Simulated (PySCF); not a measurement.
F4Sb, charge +1, triplet, geometry from GFN2-xTB of the parent state (a higher spin typed on purpose: for a closed-shell molecule this is an excited state) (all electrons, no relativity); PySCF with BLYP/3-21G.

Here is a job for PySCF.
```python
from pyscf import gto, scf, dft

mol = gto.Mole()
mol.atom = '''
    Sb    0.00000000    0.00000000    0.00000000
    F     1.78716823   -0.30357238   -0.62788667
    F    -0.08155754    0.81022628    1.73702329
    F    -0.73508024    1.12801739   -1.36660234
    F    -0.97053045   -1.63467128    0.25746573
'''
mol.basis = '3-21g'
mol.charge = 1
mol.spin = 2
mol.verbose = 4
mol.build()

mf = dft.UKS(mol)
mf.xc = 'blyp'
mf.kernel()
mf.analyze()
```

The log (banner, timings and long lists left out):

```
PySCF version 2.14.0

[INPUT] verbose = 4
[INPUT] num. atoms = 5
[INPUT] num. electrons = 86
[INPUT] charge = 1
[INPUT] spin (= nelec alpha-beta = 2S) = 2
[INPUT] symmetry False subgroup None
[INPUT] Mole.unit = angstrom
[INPUT] Symbol           X                Y                Z      unit          X                Y                Z       unit  Magmom
[...]
nuclear repulsion = 588.657038229347
number of shells = 33
number of NR pGTOs = 141
number of NR cGTOs = 67
basis = 3-21g
ecp = {}

******** <class 'pyscf.dft.uks.UKS'> ********
method = UKS
initial guess = minao
damping factor = 0
level_shift factor = 0
DIIS = <class 'pyscf.scf.diis.CDIIS'>
diis_start_cycle = 1
diis_space = 8
diis_damp = 0
SCF conv_tol = 1e-09
SCF conv_tol_grad = None
SCF max_cycles = 50
direct_scf = True
direct_scf_tol = 1e-13
number electrons alpha = 44  beta = 42
XC library pyscf.dft.libxc version 7.1.2
    S. Lehtola, C. Steigemann, M. J. T. Oliveira, and M. A. L. Marques,  SoftwareX 7, 1–5 (2018)
XC functionals = blyp
    A. D. Becke,  Phys. Rev. A 38, 3098 (1988)
    C. Lee, W. Yang, and R. G. Parr,  Phys. Rev. B 37, 785 (1988)
    B. Miehlich, A. Savin, H. Stoll, and H. Preuss,  Chem. Phys. Lett. 157, 200 (1989)
radial grids:
    Treutler-Ahlrichs [JCP 102, 346 (1995); DOI:10.1063/1.469408] (M4) radial grids

becke partition: Becke, JCP 88, 2547 (1988); DOI:10.1063/1.454033
pruning grids: <function nwchem_prune>
grids dens level: 3
symmetrized grids: False
atomic radii adjust function: <function treutler_atomic_radii_adjust>
small_rho_cutoff = 0
Set gradient conv threshold to 3.16228e-05
tot grids = 79008
init E= -6671.44727903799

cycle= 1 E= -6684.82371940704  delta_E= -13.4  |g|= 0.606  |ddm|= 1.95

cycle= 2 E= -6684.35591772347  delta_E= 0.468  |g|= 1.29  |ddm|=  1.9

cycle= 3 E= -6684.83821180914  delta_E= -0.482  |g|= 0.535  |ddm|= 1.41

cycle= 4 E= -6684.90614757626  delta_E= -0.0679  |g|= 0.411  |ddm|= 0.92

cycle= 5 E= -6684.81352978565  delta_E= 0.0926  |g|= 0.576  |ddm|= 0.881

cycle= 6 E= -6684.79096209365  delta_E= 0.0226  |g|= 0.598  |ddm|= 0.924

cycle= 7 E= -6684.97096262281  delta_E= -0.18  |g|= 0.212  |ddm|= 0.88

cycle= 8 E= -6684.97021949441  delta_E= 0.000743  |g|= 0.215  |ddm|= 0.543

cycle= 9 E= -6684.9864661763  delta_E= -0.0162  |g|= 0.128  |ddm|= 0.266

cycle= 10 E= -6684.9922419552  delta_E= -0.00578  |g|= 0.0763  |ddm|= 0.124

cycle= 11 E= -6684.97924671068  delta_E= 0.013  |g|= 0.173  |ddm|= 0.156

[...]
SCF not converged.
Total Energy =                       -6684.995198197428181
[...]
spin_pop of  0 Sb 3dyz      0.00000
spin_pop of  0 Sb 3dz^2    -0.00000
spin_pop of  0 Sb 3dxz      0.00000
spin_pop of  0 Sb 3dx2-y2   -0.00000
spin_pop of  0 Sb 4dxy     -0.00001
spin_pop of  0 Sb 4dyz     -0.00001
spin_pop of  0 Sb 4dz^2    -0.00001
spin_pop of  0 Sb 4dxz      0.00000
spin_pop of  0 Sb 4dx2-y2   -0.00001
spin_pop of  1 F 1s       -0.00000
spin_pop of  1 F 2s        0.00409
spin_pop of  1 F 3s       -0.00004
spin_pop of  1 F 2px       0.13470
spin_pop of  1 F 2py       0.20370
spin_pop of  1 F 2pz       0.07235
spin_pop of  1 F 3px       0.00002
spin_pop of  1 F 3py       0.00012
spin_pop of  1 F 3pz       0.00007
spin_pop of  2 F 1s       -0.00000
spin_pop of  2 F 2s        0.00409
spin_pop of  2 F 3s       -0.00004
spin_pop of  2 F 2px       0.00156
spin_pop of  2 F 2py       0.24646
spin_pop of  2 F 2pz       0.16471
spin_pop of  2 F 3px       0.00005
spin_pop of  2 F 3py       0.00012
spin_pop of  2 F 3pz       0.00003
spin_pop of  3 F 1s       -0.00000
spin_pop of  3 F 2s        0.00409
spin_pop of  3 F 3s       -0.00004
spin_pop of  3 F 2px       0.12616
spin_pop of  3 F 2py       0.10056
spin_pop of  3 F 2pz       0.18253
spin_pop of  3 F 3px       0.00008
spin_pop of  3 F 3py       0.00005
spin_pop of  3 F 3pz       0.00007
spin_pop of  4 F 1s       -0.00000
spin_pop of  4 F 2s        0.00409
spin_pop of  4 F 3s       -0.00004
spin_pop of  4 F 2px       0.10509
spin_pop of  4 F 2py       0.16830
spin_pop of  4 F 2pz       0.13829
spin_pop of  4 F 3px       0.00006
spin_pop of  4 F 3py       0.00004
spin_pop of  4 F 3pz       0.00010
 ** Mulliken Spin Density (per atom)  **
spin density of  0 Sb =      0.33858
spin density of  1 F =      0.41501
spin density of  2 F =      0.41698
spin density of  3 F =      0.41350
spin density of  4 F =      0.41593
 ** Mulliken pop alpha/beta on meta-lowdin orthogonal AOs **
 ** Mulliken pop       alpha | beta **
In total            44.00000 | 42.00000
 ** Mulliken atomic charges   ( Nelec_alpha | Nelec_beta ) **
charge of  0Sb =      1.65363  (    24.84248     24.50390 )
charge of  1F =     -0.16376  (     4.78939      4.37438 )
charge of  2F =     -0.16176  (     4.78937      4.37239 )
charge of  3F =     -0.16530  (     4.78940      4.37590 )
charge of  4F =     -0.16281  (     4.78937      4.37344 )

WARN: System has nonzero charge 1; the dipole moment is origin-dependent.
Location of origin: [0. 0. 0.]

Dipole moment(X, Y, Z, Debye):  0.00023, -0.00795,  0.02780
```

The run did not converge; its last values are not results.
